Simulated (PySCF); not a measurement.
## Electric field gradients and quadrupole coupling constants

Species: C3H15NSi3.
Z-matrix (Å and degrees, GFN2-xTB geometry), rows numbered from 1:
```
C 
C   1  1.5235
Si  2  1.9039  1  112.56
C   3  1.9074  2  107.82  1  -173.71
N   4  1.4566  3  114.81  2  -174.64
Si  5  1.7327  4  117.10  3   -81.74
Si  5  1.7326  4  116.76  3    86.07
H   1  1.0870  2  110.56  3    60.41
H   1  1.0871  2  110.52  3   -59.11
H   1  1.0890  2  111.11  3  -179.37
H   2  1.0919  1  108.92  3  -122.61
H   2  1.0918  1  108.78  3   122.04
H   3  1.4699  2  110.13  1   -53.77
H   3  1.4693  2  109.69  1    65.88
H   4  1.0948  3  109.14  2    63.54
H   4  1.0943  3  109.44  2   -52.55
H   6  1.4583  5  106.73  4  -162.74
H   6  1.4696  5  112.15  4    76.05
H   6  1.4661  5  106.68  4   -43.34
H   7  1.4577  5  106.78  4   166.84
H   7  1.4669  5  106.87  4    47.03
H   7  1.4696  5  112.06  4   -72.24
```

Field gradients from the PBE0/pcSseg-1 density (PySCF, non-relativistic), principal values in atomic units, ordered |Vxx| ≤ |Vyy| ≤ |Vzz|:

| atom | Vxx | Vyy | Vzz |
| --- | --- | --- | --- |
| N5 | 0.1620 | 0.6755 | -0.8376 |

Q: Find the asymmetry η = (Vxx − Vyy)/Vzz and the couplings χ = eQV/h (234.96 MHz × Q in barn × V in au), with Q(14N) = 0.02044 b.

A: 
```
atom                      environment  nucleus     η  χzz (MHz)  χxx (MHz)  χyy (MHz)
  N5  nitrogen bridging silicon atoms      14N  0.61     -4.022      0.778      3.244
```

The tensor is traceless: Vxx + Vyy + Vzz = 0.

Q: What is Vzz at N5 in SI units (1 au = 9.71736 × 10²¹ V/m²)?

A: -0.8376 au = -8.139 × 10²¹ V/m².

Were the hydrogens deuterons (Q(2H) = 0.00286 b), χzz would run from 105 kHz (H22 and H18) to 212 kHz (H8 and H9).

One conformer (not necessarily the lowest) at the GFN2-xTB geometry, without solvent, vibrations or thermal averaging. GFN2-xTB bond lengths can be off by several hundredths of an ångström, more for odd bonds, and the gradients follow them. The basis is small and wasn't made for field gradients, so the couplings can be 20 % off.

Run time: the PBE0/pcSseg-1 NMR shielding run behind this (22 atoms in its input) took 42 s of wall time on one thread of Arm Neoverse V1, with a peak memory of 1 GiB. The host was shared with other jobs.
